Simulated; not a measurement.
Th66+, 24 electrons, occupied as [Ar] 3d6 (the NIST ground configuration). All-electron calculation, scalar-relativistic Kohn-Sham, SCAN, spin-polarised, spherical densities, finite nucleus; open shells are filled with parallel spins first (spin-orbit coupling, left out, can overturn this in heavy ions); meta-GGA in the generalised Kohn-Sham scheme; Fermi nuclear charge, rms radius 5.7848 fm. Program: a radial shooting solver on a logarithmic mesh with Libxc functionals.

Normalised radial functions P(r) = r R(r), r in bohr:

r,3p up,3p down,3d up
0.0009499,0.0187,0.0186,0.0001
0.001063,0.0224,0.0223,0.0001
0.001179,0.0264,0.0263,0.0002
0.001319,0.0316,0.0315,0.0002
0.001463,0.0374,0.0372,0.0003
0.001637,0.0447,0.0446,0.0004
0.001816,0.0528,0.0526,0.0005
0.002031,0.0631,0.0629,0.0007
0.002254,0.0744,0.0742,0.0009
0.002501,0.0878,0.0875,0.0012
0.002797,0.1047,0.1044,0.0016
0.003104,0.1233,0.1229,0.0020
0.003472,0.1468,0.1463,0.0027
0.003852,0.1725,0.1719,0.0036
0.004309,0.2048,0.2042,0.0049
0.004781,0.2399,0.2391,0.0064
0.005348,0.2838,0.2829,0.0086
0.005934,0.3311,0.3300,0.0112
0.006637,0.3896,0.3884,0.0150
0.007364,0.4519,0.4504,0.0197
0.008237,0.5282,0.5264,0.0263
0.00914,0.6080,0.6060,0.0343
0.01014,0.6969,0.6945,0.0447
0.01134,0.8025,0.7998,0.0593
0.01259,0.9093,0.9063,0.0768
0.01408,1.0325,1.0290,0.1011
0.01562,1.1528,1.1488,0.1301
0.01747,1.2849,1.2805,0.1699
0.01939,1.4058,1.4009,0.2166
0.02169,1.5278,1.5224,0.2796
0.02406,1.6263,1.6204,0.3523
0.02691,1.7066,1.7003,0.4486
0.02986,1.7469,1.7403,0.5571
0.03314,1.7433,1.7365,0.6860
0.03706,1.6778,1.6708,0.8493
0.04113,1.5482,1.5413,1.0248
0.046,1.3245,1.3179,1.2388
0.05104,1.0332,1.0271,1.4581
0.05709,0.6295,0.6244,1.7110
0.06335,0.1775,0.1747,1.9543
0.07085,-0.3732,-0.3743,2.2126
0.07862,-0.9168,-0.9162,2.4340
0.08794,-1.4994,-1.4974,2.6350
0.09758,-1.9978,-1.9940,2.7695
0.1091,-2.4413,-2.4352,2.8399
0.1211,-2.7258,-2.7205,2.8230
0.1344,-2.8615,-2.8574,2.7197
0.1503,-2.8295,-2.8276,2.5133
0.1668,-2.6429,-2.6436,2.2444
0.1865,-2.3051,-2.3086,1.8944
0.207,-1.9093,-1.9149,1.5407
0.2315,-1.4526,-1.4594,1.1627
0.2569,-1.0503,-1.0571,0.8422
0.2873,-0.6819,-0.6878,0.5530
0.3188,-0.4197,-0.4243,0.3469
0.3566,-0.2253,-0.2283,0.1916
0.3957,-0.1141,-0.1160,0.1005
0.4426,-0.0486,-0.0496,0.0448
0.4911,-0.0194,-0.0199,0.0188

3p up: eigenvalue -8438.0 eV, 1 radial node at r = 0.0658 bohr, <r> = 0.149 bohr, 90 % of the charge inside 0.222 bohr. 3p down: eigenvalue -8401.7 eV, 1 radial node at r = 0.0657 bohr, <r> = 0.149 bohr, 90 % of the charge inside 0.222 bohr. 3d up: eigenvalue -7672.2 eV, 0 radial nodes, <r> = 0.134 bohr, 90 % of the charge inside 0.205 bohr.

The run behind this needed 0.19 s of wall time on one thread (processor not recorded).
